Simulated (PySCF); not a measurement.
Predicted microwave data (B3LYP/def2-SVPD in PySCF (dipole) on a GFN2-xTB geometry, gas phase) for one isomer of C4H12OSi2:

| Property | Result |
| --- | --- |
| Rotational constants | A = 2587, B = 1125, C = 820.3 MHz |
| Dipole components | \|μa\| = 1.58 D, \|μb\| = 3.29 D, \|μc\| = 0.11 D |
| Inertial defect | -28.39 u·Å² |
| κ | -0.65 |

**Question.** Which structure is it? (One computed conformer of each.)
A. `[O:1]=[CH:2][CH2:3][CH2:4][SiH2:5][CH2:6][SiH3:7]` with O1–C2–C3–C4 21°, C2–C3–C4–Si5 -46°, C3–C4–Si5–C6 -41°, C4–Si5–C6–Si7 175°
B. `[CH3:1][C:2](=[O:3])[CH2:4][CH:5]([SiH3:6])[SiH3:7]` with C1–C2–C4–C5 156°, C2–C4–C5–Si6 45°
C. `[CH3:1][SiH2:2][SiH2:3][CH2:4][CH2:5][CH:6]=[O:7]` with C1–Si2–Si3–C4 -177°, Si2–Si3–C4–C5 -172°, Si3–C4–C5–C6 70°, C4–C5–C6–O7 0°

**Answer.** B. It is CC(=O)CC([SiH3])[SiH3], an asymmetric top, point group C1. The candidates at the same level (rigid rotor, commonest isotopes):

| SMILES | A (MHz) | B (MHz) | C (MHz) | μa (D) | μb (D) | μc (D) | Δ (u·Å²) | point group | rotor |
| --- | --- | --- | --- | --- | --- | --- | --- | --- | --- |
| C[SiH2][SiH2]CCC=O | 4091 | 686.9 | 653.6 | 0.78 | 2.12 | 0.85 | -85.99 | C1 | near-prolate asymmetric top |
| CC(=O)CC([SiH3])[SiH3] | 2587 | 1125 | 820.3 | 1.58 | 3.29 | 0.11 | -28.39 | C1 | asymmetric top |
| O=CCC[SiH2]C[SiH3] | 3022 | 944.0 | 830.8 | 2.94 | 0.05 | 2.28 | -94.31 | C1 | asymmetric top |

`O=CCC[SiH2]C[SiH3]` has A 17 % too high; `C[SiH2][SiH2]CCC=O` has A 58 % too high. No structure here is proved a minimum.

Timing: 3 timed runs behind this (TDDFT B3LYP/def2-SVPD; inputs of 19 atoms) took 95 s to 1.7 min of wall time each, on one thread of Arm Neoverse N1 or Intel Xeon at 2.7 GHz. The hosts were shared with other jobs.
